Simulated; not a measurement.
`B[SiH](N)[SiH2]F` + `C[SiH2]N` → `C[SiH2]N[SiH2]F` + `B[SiH2]N`  (cleavage of the Si–Si bond)

Computed with an electronic-structure code on PBE0-D4/def2-TZVP structures; ΔE is electronic, products minus reactants. CBS: MP2 limit from def2 TZ/QZ plus the TZ coupled-cluster correction, frozen cores. DFT in def2-TZVPP. One conformer a species, not always the lowest.

| level | ΔE (kcal/mol) |
| --- | --- |
| PBE-D4 | -15.9 |
| PBE0-D4 | -17.9 |

Question: What does CCSD(T)/CBS give? (Estimate.)

Answer: Computed: -21.9 kcal/mol. The listed levels differ from it by 6.0, 4.0 kcal/mol.

Largest T1 diagnostic among the species: 0.013.

In def2-TZVPP, CCSD(T) changes the Hartree–Fock value by +3.2 kcal/mol (the triples alone add +0.5 kcal/mol) and MP2 changes it by +1.6 kcal/mol. From PBE to PBE0 (25 % exact exchange), in def2-TZVPP and without D4, ΔE moves by −2.1 kcal/mol.

CCSD(T)/CBS has its own doubt, a few kJ/mol and more with outer-core shells, so smaller differences from it don't rank the levels.

Wall times of runs on species here (9 to 13 atoms): PBE-D4/def2-TZVPP single point (4 runs), 2.2 to 3.3 s each; CCSD(T)/def2-TZVPP single point (4 runs), 33 s to 4.8 min each. They ran on 2 to 4 threads of Arm Neoverse V1 (where recorded). Some hosts were shared, and the program was a development build.
